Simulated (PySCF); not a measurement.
Two-dimensional NMR puzzle

Compound of formula C₆H₄F₂. Correlations simulated from computed shifts and the bond graph:

HSQC (one-bond C–H):
```csv
δH,δC
7.50,124.5
7.36,129.7
```

COSY cross peaks (H two or three bonds apart, from the bond graph; peaks can be absent where the dihedral angle is near 90°):
```csv
δH,δH
7.50,7.36
```

HMBC (two and three bonds, from the bond graph):
```csv
δH,δC
7.50,"160.7, 129.7"
7.36,"160.7, 129.7, 124.5"
```

Carbons without hydrogens: δ 160.7.

Level of theory: structure optimised with GFN2-xTB, shielding tensors at PBE0/pcSseg-1 (GIAO), in PySCF 2.14.0 with density-fitted response routines (a single conformation, in vacuum, non-relativistic, rapidly exchanging positions averaged).

δ = σ(ref) − σ, references computed at the same level: TMS for ¹H (31.72 ppm) and ¹³C (186.93 ppm).

Exchangeable hydrogens are left out of these lists.

Assemble the structure.

Results:

`Fc1ccccc1F`.

Atom-mapped SMILES (the numbers label the heavy atoms): `[F:1][c:2]1[cH:3][cH:4][cH:5][cH:6][c:7]1[F:8]`; H(Xn) means a hydrogen on atom n.

δC 160.7 is C2/C7, an aromatic carbon bearing fluorine. δC 129.7 is C4/C5, an aromatic CH (δH 7.36). δC 124.5 is C3/C6, an aromatic CH (δH 7.50). HMBC from δH 7.50 reaches the proton-free carbon C2/C7. HMBC from δH 7.36 reaches the proton-free carbon C2/C7. COSY links 7.50–7.36.

The shifts were computed for this structure.

Shifts are as computed. Against solution values, carbons near 30 ppm lie about +3 ppm off and those near 130 ppm about +5 ppm. Of 1211 compounds with measured shifts, 218 miss one by over three times the rms of a fit or turn the order of signals round; such compounds aren't used in these exercises.

Timing: the PBE0/pcSseg-1 NMR shielding run behind this (12 atoms in its input) needed 19 s of wall time on one thread (processor not recorded).
